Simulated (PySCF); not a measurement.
# Property card for `[SiH3]O[SiH]1CCCC1`

Species: C4H12OSi2.
Cartesian coordinates in Å at the GFN2-xTB level; atoms count from 1:
```
atom  x, y, z in Å
Si1    3.4048    0.2864    0.1047
O2     1.8081    0.1976   -0.1503
Si3    0.3844   -0.0699   -0.8788
C4    -0.8813    1.2934   -0.4919
C5    -2.1537    0.5104   -0.1635
C6    -1.7593   -0.6993    0.6811
C7    -0.6317   -1.4456   -0.0412
H8     3.5349    0.7078    1.4966
H9     3.9719   -1.0410   -0.1273
H10    3.9427    1.2675   -0.8356
H11    0.6446   -0.2859   -2.3042
H12   -1.0598    1.9989   -1.3007
H13   -0.5729    1.8747    0.3781
H14   -2.8865    1.1305    0.3573
H15   -2.6101    0.1605   -1.0924
H16   -2.6190   -1.3487    0.8613
H17   -1.3966   -0.3482    1.6496
H18   -0.0706   -2.0672    0.6546
H19   -1.0597   -2.1125   -0.7898
```

Some functional groups and rings: Si–H bond, siloxane link and C–Si bond.

**GFN2-xTB geometry**

| Property | Result |
| --- | --- |
| Point group of the GFN2-xTB geometry | C1 |
| Rotational constants A, B, C of the GFN2-xTB geometry | 4.210, 0.899, 0.833 GHz |

wB97X-D/def2-SVPD ground state and vertical TDDFT (core frozen in the response) (PySCF):

| Property | Result |
| --- | --- |
| Dipole moment | 0.24 D |
| HOMO energy | -9.45 eV |
| LUMO energy | 1.83 eV |
| HOMO–LUMO gap | 11.28 eV |
| Lowest singlet excitation | 7.17 eV (173 nm, f = 0.001) |
| Strongest line among the 8 lowest singlet transitions | S8 at 8.49 eV (146 nm, f = 0.105) |
| Lowest triplet excitation (Tamm–Dancoff) | 6.95 eV |
| Static isotropic polarisability | 96.9 au |
| Electronic spatial extent ⟨r²⟩ about the centre of nuclear charge | 1483 bohr² |

Monoisotopic mass from the formula: 132.0427 u.

The principal polarisabilities are 87.7, 92.8 and 110.1 au; their mean is the isotropic value. The rotational constants make it an asymmetric top with κ = (2B − A − C)/(A − C) = -0.96, nearer the prolate limit (−1). The largest Löwdin shares of the HOMO are 0.21 on C4, 0.21 on C7, 0.16 on Si3 and 0.15 on O2. The dipole matches unit charges of opposite sign 0.05 Å apart (1 e·Å = 4.8032 D). S1 lies 4.11 eV below the HOMO–LUMO gap; its leading configuration is HOMO→LUMO, weight 0.74. The vertical singlet–triplet gap S1 − T1 is 0.22 eV (TDDFT singlet less Tamm–Dancoff triplet; S1: HOMO→LUMO, weight 0.74; T1: HOMO→LUMO, weight 0.65).

Isolated species at its GFN2-xTB geometry (one conformer only).

Timing: the TDDFT wB97X-D/def2-SVPD run behind this (19 atoms in its input) took 35 s of wall time on one thread (processor not recorded).
